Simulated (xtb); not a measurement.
C6H11O2 (SMILES CCC[CH]OC(C)=O), doublet, geometry from GFN2-xTB. Base run: GFN0-xTB (xtb 6.7.1).

Geometry (Å):
```xyz
19

C     -2.4389     0.7353    -1.2029
C     -2.6861    -0.4701    -0.3065
C     -1.4121    -1.3204    -0.1322
C     -0.3402    -0.5824     0.5615
O      0.8024    -0.3297    -0.1035
C      1.7792     0.4102     0.4707
C      2.9610     0.5463    -0.4491
O      1.6801     0.8871     1.5783
H     -3.3500     1.3177    -1.3178
H     -2.1074     0.4170    -2.1890
H     -1.6724     1.3762    -0.7735
H     -3.0255    -0.1350     0.6750
H     -3.4678    -1.0974    -0.7388
H     -1.6808    -2.2117     0.4465
H     -1.0456    -1.6384    -1.1094
H     -0.4499    -0.1705     1.5516
H      2.8117    -0.0458    -1.3464
H      3.0902     1.5938    -0.7149
H      3.8602     0.2216     0.0698
```
Charge 0, spin multiplicity 2.
All else is at xtb's defaults.
Base energy -25.30059 Eh.

Each row names what was changed in the base input (with any setting that the change needs).

```
change        ΔE vs base (kJ/mol)
------------  -------------------
base                         0.00
acc = 0.1                    0.00
etemp = 5000               -10.34
etemp = 1000                 0.00
etemp = 10                   0.00
```
